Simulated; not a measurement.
A set of 12 reactions (redistribution), with CCSD(T)/CBS values in kJ/mol:

| reaction | ΔE |
| --- | --- |
| `[CH3][Al]([CH3])[OH]` + `O[Si](O)(F)[SiH3]` → `[CH3][Al]([OH])[OH]` + `C[Si](O)(F)[SiH3]` | -28.6 |
| `F[Si](F)(F)S` + `CB[SiH2]O` → `F[SiH](F)S` + `CB(F)[SiH2]O` | 8.6 |
| `CCB(F)F` + `CNC[TeH]` → `CNB(F)F` + `CCC[TeH]` | -140.3 |
| `[BH2][Al]([NH2])[NH2]` + `CBSCC` → `BSBC` + `C[CH2][Al]([NH2])[NH2]` | -136.0 |
| `[NH2][GaH][SiH2][SiH3]` + `OBS` → `[SiH3][SiH2]BS` + `[NH2][GaH][OH]` | 89.2 |
| `C[O][GeH]` + `[NH2][Ti]([Cl])([Cl])[Cl]` → `[NH2][GeH]` + `C[O][Ti]([Cl])([Cl])[Cl]` | -68.4 |
| `N[SiH](N)O` + `S[Si]Cl` → `N[SiH](O)Cl` + `N[Si]S` | -16.6 |
| `OB(O)Br` + `C[CH2][Mg][CH2]C` → `CCB(O)Br` + `C[CH2][Mg][OH]` | -37.8 |
| `SB1OC[SiH2]1` + `O[SiH2][SiH3]` → `B1OC[SiH2]1` + `O[SiH2][SiH2]S` | 16.0 |
| `[CH3][GeH]([OH])[Cl]` + `CO[SiH](O)[SiH3]` → `C[O][GeH]([OH])[Cl]` + `C[SiH](O)[SiH3]` | 63.7 |
| `[CH3][Ga]([CH3])[TeH]` + `[SiH3]C([SiH3])BCl` → `[SiH3]C([SiH3])[TeH]` + `[CH3][Ga]([CH3])[BH]Cl` | 203.9 |
| `C[Si](O)(Cl)Br` + `BN[SiH2]Cl` → `O[SiH](Cl)Br` + `BN[SiH](C)Cl` | 5.8 |

Calculated with an electronic-structure code (gas phase, PBE0-D4/def2-TZVP geometries, no zero-point term in ΔE). CCSD(T)/CBS is the MP2 limit (def2-TZVPP, def2-QZVPP) plus CCSD(T) − MP2 in def2-TZVPP, frozen cores. This one scheme is used for every species. Functionals use def2-TZVPP. B3LYP here is the variant with VWN-RPA as its local correlation; programs differ in this. Elements past krypton have def2 core potentials. For Br, Ga, Ge, Mg, Te, Ti outer-core shells are correlated without core-valence functions, which leaves a few kJ/mol of doubt a bond. Scalar relativity is left out up to krypton. One conformer a species, not always the lowest.

**Question.** Give the mean, mean absolute and largest difference (level minus CCSD(T)/CBS, kJ/mol) for: PBE-D4, r2SCAN-D4, ωB97X-V, ωB97M-V, PBE, r2SCAN, B3LYP, HF/def2-TZVPP, SCS-MP2/def2-TZVPP, CCSD/def2-TZVPP, MP2/def2-QZVPP, HF/CBS(def2), MP2/CBS(def2), CCSD/CBS(def2). (An estimate is asked.)

**Answer.** The program gave:
```csv
level,mean,mean absolute,largest
PBE-D4,1.5,5.0,-13.3
r2SCAN-D4,1.2,4.1,13.6
ωB97X-V,0.3,2.7,-6.3
ωB97M-V,1.3,3.1,7.8
PBE,2.1,5.8,-14.2
r2SCAN,1.3,4.2,13.5
B3LYP,2.1,4.0,-9.1
HF/def2-TZVPP,3.1,5.3,22.3
SCS-MP2/def2-TZVPP,-0.7,2.5,4.7
CCSD/def2-TZVPP,0.8,1.9,4.7
MP2/def2-QZVPP,-1.3,3.3,-9.2
HF/CBS(def2),3.1,5.0,20.9
MP2/CBS(def2),-1.5,3.3,-9.3
CCSD/CBS(def2),0.4,1.1,1.9
```

The largest T1 diagnostic in the set is 0.025, for `[NH2][Ti]([Cl])([Cl])[Cl]` (customary mark 0.02).

CCSD(T)/CBS is a level of theory with its own doubt, and the functionals carry their triple-zeta basis error, so these figures describe this set and don't rank the functionals.

Wall times of runs on species here (4 to 15 atoms): PBE-D4/def2-TZVPP single point (48 runs), 0.35 to 6.5 s each on 2 to 8 threads, plus one NVIDIA H100 GPU for one of the runs; wB97X-V/def2-TZVPP single point (48 runs), 0.9 to 20 s each on 2 to 8 threads, plus one NVIDIA H100 GPU for one of the runs; PBE0-D4/def2-TZVP relaxation (48 runs), 2.1 s to 3.3 min each on 2 to 8 threads, plus one NVIDIA H100 GPU for one of the runs; PBE0-D4/def2-TZVP vibrational analysis (39 runs), 4.3 s to 5.1 min each on 2 to 8 threads, plus one NVIDIA H100 GPU for one of the runs. They ran on various AMD EPYC, Arm Neoverse and Intel Xeon processors (where recorded). Some hosts and some GPUs were shared, and the program was a development build.
